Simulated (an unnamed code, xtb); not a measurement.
One start relaxed at several levels (xtb for GFN2-xTB, else the unnamed code in def2-TZVP; correlated levels with the program's default frozen cores; the unnamed code runs restricted): C2H5NSi (intended: SMILES C[SiH2]C#N), positions of C1 and Si2 exchanged.

```xyz
9

C      0.5734     0.1540    -0.4613
Si    -0.2549    -0.8617     0.8679
C     -0.5250     1.5118    -0.9587
N     -1.2251     2.3768    -1.2755
H     -0.4679    -0.2184     1.7463
H      0.4169    -1.6907     1.1709
H     -1.2047    -1.2799     0.4761
H      0.8552    -0.6996    -1.6248
H      1.8322     0.7076     0.0592
```
Charge 0, spin multiplicity 1.

MP2 started from a stationary point reached with PBE0/def2-TZVP. Bonds are judged by distance (1.2 times the sum of covalent radii, 1.32 for bridging hydrogen, 1.5 where pieces are held stiffly; atoms across a flat four-ring of two O, N, S or halogen bridges, and doubly bridged s-block atoms, are not joined).

| level | first stationary point | lowering from it (kcal/mol) | final structure | point group | C–C bonds (Å) | C–N bonds (Å) | C–Si bonds (Å) | lowest mode (cm⁻¹) | rough cost (core-s, shared machine) |
|---|---|---|---|---|---|---|---|---|---|
| GFN2-xTB | minimum | 0.0 | N#CC[SiH3] | Cs | 1.427 | 1.145 | 1.921 | 106 | - |
| PBE | minimum | 0.0 | N#CC[SiH3] | Cs | 1.449 | 1.165 | 1.915 | 129 | 60 |
| PBE0 | minimum | 0.0 | N#CC[SiH3] | Cs | 1.444 | 1.151 | 1.901 | 133 | 60 |
| MP2 | minimum | 0.0 | N#CC[SiH3] | Cs | … | … | … | … | 200 (from a pre-relaxed start) |

Problem. Estimate the withheld MP2 entries.

Solution. 
- MP2, C–C bonds (Å): 1.451
- MP2, C–N bonds (Å): 1.171
- MP2, C–Si bonds (Å): 1.902
- MP2, lowest mode (cm⁻¹): 141

GFN2-xTB: The intended structure (SMILES C[SiH2]C#N) lies 10.5 kcal/mol higher at this level.
PBE: Another start of this set ends 11.9 kcal/mol lower at this level (the intended structure, SMILES C[SiH2]C#N; Cs).
PBE0: Another start of this set ends 12.0 kcal/mol lower at this level (the intended structure, SMILES C[SiH2]C#N; Cs).
MP2: Another start of this set ends 14.0 kcal/mol lower at this level (the intended structure, SMILES C[SiH2]C#N; Cs).
